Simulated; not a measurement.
Molecular dynamics of NaH₂₀ClO₁₀

input.yaml

```yaml
accuracy: low
crystal:
  lattice:
    - [7.647167, 0.0, 0.0]
    - [0.0, 7.647167, 0.0]
    - [0.0, 0.0, 7.647167]
  atoms:
    - { symbol: O, position: [0.21017803, 0.66718229, 0.17804636] }
    - { symbol: H, position: [0.09425489, 0.62401502, 0.13732898] }
    - { symbol: H, position: [0.26973692, 0.56498196, 0.23510243] }
    - { symbol: O, position: [0.9013598, 0.27437238, 0.63835429] }
    - { symbol: H, position: [0.82802188, 0.24630595, 0.7435731] }
    - { symbol: H, position: [1.02227204, 0.29339873, 0.67717541] }
    - { symbol: O, position: [0.61081396, 0.80291327, 0.34681127] }
    - { symbol: H, position: [0.51434904, 0.77410834, 0.26786103] }
    - { symbol: H, position: [0.67244903, 0.89810383, 0.28840562] }
    - { symbol: O, position: [0.68682311, 0.68986649, 0.76310011] }
    - { symbol: H, position: [0.70452094, 0.61781455, 0.65096937] }
    - { symbol: H, position: [0.71783975, 0.8096426, 0.73294333] }
    - { symbol: O, position: [0.37290303, 0.39693766, 0.34463657] }
    - { symbol: H, position: [0.5021664, 0.40146037, 0.35248754] }
    - { symbol: H, position: [0.33260396, 0.30588634, 0.25911452] }
    - { symbol: O, position: [0.31985811, 0.36398465, 0.69381103] }
    - { symbol: H, position: [0.34544505, 0.351349, 0.56632057] }
    - { symbol: H, position: [0.4052749, 0.29271645, 0.76116533] }
    - { symbol: O, position: [0.32609946, 0.90300161, -0.04380726] }
    - { symbol: H, position: [0.44039551, 0.96040805, -0.02505915] }
    - { symbol: H, position: [0.29782519, 0.81623074, 0.0526616] }
    - { symbol: O, position: [0.86732486, 0.55800032, 0.06189208] }
    - { symbol: H, position: [0.80956883, 0.61774616, -0.04043547] }
    - { symbol: H, position: [0.81030129, 0.4390292, 0.04525065] }
    - { symbol: O, position: [0.20055625, 0.19471333, 0.11742274] }
    - { symbol: H, position: [0.07328479, 0.20203612, 0.11713943] }
    - { symbol: H, position: [0.23037456, 0.08676748, 0.04861908] }
    - { symbol: O, position: [0.70095046, 0.48657964, 0.48486882] }
    - { symbol: H, position: [0.74161006, 0.56437208, 0.39066705] }
    - { symbol: H, position: [0.79648673, 0.40251543, 0.53033727] }
    - { symbol: Na, position: [0.39136863, 0.64542476, 0.74882166] }
    - { symbol: Cl, position: [0.63870261, 0.19829509, 0.93002774] }
basis:
  ecutwfc: 420.0
kpoints:
  mp_grid: { grid: [1, 1, 1] }
hamiltonian:
  xc: lda
scf:
  occupations: { method: fermi_dirac, width: 0.02 }
  lower_state_search: "off"
md:
  timestep: 0.5
  n_steps: 270
  ensemble: nvt_langevin
  temperature: 1000.0
  initial_velocities: maxwell_boltzmann
  seed: 761307
  friction: 0.02
```

Launched with:

```bash
$ dft run input.yaml --threads 1 --pin off --max-ram 3072MiB --backend cpu --events-out ev --progress --plain --runs-dir out
```

It starts from a partly relaxed structure (largest force component 0.94 eV/Å).

Output, in part (step lines):

```
md step     0: t =     0.00 fs  T =   968.8 K  F+E_penalty+E_count = -8382.07915012 eV  E_kin = 4.007060 eV  (9 SCF iters)
md step     1: t =     0.50 fs  T =   963.8 K  F+E_penalty+E_count = -8382.02086439 eV  E_kin = 3.986471 eV  (8 SCF iters)
md step     2: t =     1.00 fs  T =   926.8 K  F+E_penalty+E_count = -8381.87004476 eV  E_kin = 3.833388 eV  (8 SCF iters)
md step     3: t =     1.50 fs  T =   889.4 K  F+E_penalty+E_count = -8381.66502756 eV  E_kin = 3.679026 eV  (7 SCF iters)
md step     4: t =     2.00 fs  T =   803.5 K  F+E_penalty+E_count = -8381.45977057 eV  E_kin = 3.323457 eV  (7 SCF iters)
md step     5: t =     2.50 fs  T =   736.4 K  F+E_penalty+E_count = -8381.31569338 eV  E_kin = 3.046105 eV  (6 SCF iters)
md step     6: t =     3.00 fs  T =   729.2 K  F+E_penalty+E_count = -8381.24482493 eV  E_kin = 3.016347 eV  (6 SCF iters)
md step     7: t =     3.50 fs  T =   724.3 K  F+E_penalty+E_count = -8381.23455066 eV  E_kin = 2.995938 eV  (6 SCF iters)
[... lines left out ...]
md step   270: t =   135.00 fs  T =   939.7 K  F+E_penalty+E_count = -8378.29692641 eV  E_kin = 3.887029 eV  (8 SCF iters)
```

The steps, from the saved trajectory:

```csv
time (fs),T (K),potential energy less start (eV)
0.0,969,0.000
4.5,747,0.850
9.0,604,1.211
13.5,559,1.893
18.0,612,2.331
22.5,743,2.376
27.0,797,2.685
31.5,716,2.909
36.0,643,3.276
40.5,737,3.581
45.0,840,3.303
49.5,991,2.975
54.0,962,3.288
58.5,1088,3.169
63.0,1189,3.289
67.5,1345,2.900
72.0,1091,3.403
76.5,1049,3.634
81.0,1006,4.144
85.5,1072,4.053
90.0,1193,3.513
94.5,1049,4.178
99.0,930,4.625
103.5,795,4.695
108.0,932,4.108
112.5,1014,4.039
117.0,814,4.318
121.5,782,4.151
126.0,745,3.986
130.5,855,3.881
135.0,940,3.782
```

All steps were run. A run of 0.14 ps of so small a system gives no equilibrium averages. Limits of this set-up: coarse k mesh, low accuracy level.

Mean squared displacements from the first frame to the last, about the centre of mass: O 0.61 Å², H 1.11 Å², Na 0.14 Å², Cl 0.38 Å².

Last frame:

```xyz
32
Lattice="7.6472 0.0000 0.0000 0.0000 7.6472 0.0000 0.0000 0.0000 7.6472" Properties=species:S:1:pos:R:3
O 1.109 4.559 1.742
H 0.249 4.192 1.865
H 1.937 4.189 2.184
O 7.726 1.890 5.487
H 7.405 1.887 6.405
H 8.451 2.380 5.180
O 4.956 6.510 2.261
H 5.685 7.007 2.611
H 4.617 5.846 2.811
O 5.070 6.284 6.426
H 5.385 5.999 5.502
H 6.041 6.417 6.806
O 3.509 3.589 2.494
H 4.201 3.604 1.730
H 3.261 2.685 2.499
O 2.989 2.796 5.424
H 3.638 2.985 4.725
H 3.552 2.529 6.187
O 2.565 6.009 0.227
H 3.370 6.424 0.583
H 2.076 5.736 0.950
O 6.425 3.959 1.554
H 5.951 4.727 1.153
H 6.118 3.111 1.243
O 1.644 1.590 1.048
H 2.328 1.166 0.458
H 1.351 0.851 1.702
O 5.414 3.563 4.309
H 5.670 3.780 3.349
H 6.266 3.105 4.449
Na 3.116 5.198 5.762
Cl 4.925 2.198 7.714
```

The run took 6.8 min on 1 thread of Arm Neoverse V2, with other jobs on the host, peak memory 0.41 GiB.
